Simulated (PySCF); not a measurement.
Job file and geometry (Å, from GFN2-xTB) of an NMR shielding run on SMILES ClC([SiH2]CC)Cl, C$_{3}$H$_{8}$Cl$_{2}$Si, GIAO PBE0/pcSseg-1 NMR shielding, non-relativistic, gas phase in PySCF; density fitting, a coarse starting grid and PySCF grid level 2 are the driver's defaults:

```
$ OMP_NUM_THREADS=1 python probes_run.py task.json out

{"job": {"kind": "nmr", "xc": "PBE0", "basis": "pcSseg-1"}, "charge": 0, "multiplicity": 1}
C     -2.178482     0.162979    -0.200041
C     -0.702925     0.321140    -0.555381
Si     0.453832    -0.423225     0.748575
C      2.269721    -0.145159     0.159928
Cl     2.591336     1.593074    -0.001129
Cl     2.527487    -0.947708    -1.402164
H     -2.402473     0.654584     0.743144
H     -2.440584    -0.887255    -0.101271
H     -2.808738     0.600976    -0.971533
H     -0.479900     1.382956    -0.681283
H     -0.518062    -0.151318    -1.522679
H      0.304276    -1.874697     0.878998
H      0.358252     0.250656     2.045806
H      3.025583    -0.537477     0.836864
```

Q: What does the program print?

A: 
```
coarse grid: 13096 points
cycle   1  E = -1328.3072198920  dE =  3.764e-01  |g| = 4.243e-01  |ddm| = 3.269e+00
cycle   2  E = -1328.2676625535  dE =  3.956e-02  |g| = 5.906e-01  |ddm| = 8.884e-01
cycle   3  E = -1328.3545266470  dE = -8.686e-02  |g| = 6.556e-02  |ddm| = 5.338e-01
cycle   4  E = -1328.3553732371  dE = -8.466e-04  |g| = 3.146e-02  |ddm| = 7.782e-02
cycle   5  E = -1328.3556146142  dE = -2.414e-04  |g| = 5.771e-03  |ddm| = 2.846e-02
cycle   6  E = -1328.3556225009  dE = -7.887e-06  |g| = 1.476e-03  |ddm| = 7.323e-03
final grid: 112024 points
cycle   7  E = -1328.3891049468  dE = -2.865e-05  |g| = 7.972e-03  |ddm| = 1.912e-02
cycle   8  E = -1328.3890960801  dE =  8.867e-06  |g| = 9.663e-03  |ddm| = 1.388e-02
cycle   9  E = -1328.3891198781  dE = -2.380e-05  |g| = 1.025e-03  |ddm| = 8.198e-03
cycle  10  E = -1328.3891200494  dE = -1.713e-07  |g| = 3.896e-04  |ddm| = 1.134e-03
cycle  11  E = -1328.3891200878  dE = -3.843e-08  |g| = 4.589e-05  |ddm| = 3.466e-04
cycle  12  E = -1328.3891200883  dE = -4.825e-10  |g| = 1.586e-05  |ddm| = 5.568e-05
converged SCF energy = -1328.3891200883

GIAO shielding tensors (ppm)
atom      isotropic    diamagn.    paramagn.     s11        s22        s33       span
  0 C      177.632     244.973     -67.340    170.653    173.126    189.118     18.465
  1 C      185.001     251.819     -66.818    179.179    179.383    196.441     17.262
  2 Si     375.077     878.777    -503.701    343.737    376.430    405.063     61.326
  3 C      115.150     251.287    -136.137     72.842    132.913    139.695     66.853
  4 Cl     737.280    1146.241    -408.961    436.203    747.692   1027.943    591.740
  5 Cl     737.481    1146.242    -408.761    436.724    747.792   1027.927    591.203
  6 H       30.769      28.781       1.989     25.803     29.035     37.469     11.666
  7 H       30.770      28.781       1.989     25.804     29.037     37.468     11.664
  8 H       30.153      27.500       2.653     24.862     27.592     38.005     13.143
  9 H       30.371      30.597      -0.225     24.115     30.848     36.151     12.036
 10 H       30.370      30.596      -0.226     24.107     30.850     36.153     12.045
 11 H       27.489      28.936      -1.447     23.790     26.027     32.651      8.861
 12 H       27.490      28.935      -1.444     23.789     26.033     32.649      8.861
 13 H       26.014      29.050      -3.036     20.836     26.022     31.184     10.347
```

Q: Turn these shieldings into chemical shifts. Chemical shifts δ = σref − σ; $^{13}$C (186.93 ppm) and $^{29}$Si (349.16 ppm) and $^{1}$H (31.72 ppm) against TMS; $^{35}$Cl (949.78 ppm) against HCl, all at this level.

A: Averaging equivalent atoms: C 3: 71.8; C 0: 9.3; C 1: 1.9; Si 2: -25.9; Cl 4/5: 212; H 13: 5.70; H 11/12: 4.23; H 9/10: 1.35; H 6/7/8: 1.15 ppm. 

Size and cost of the density-fitted run: 163 basis functions, 37 s wall time on 1 thread of an Arm Neoverse N1, shared host; peak memory 0.74 GiB.
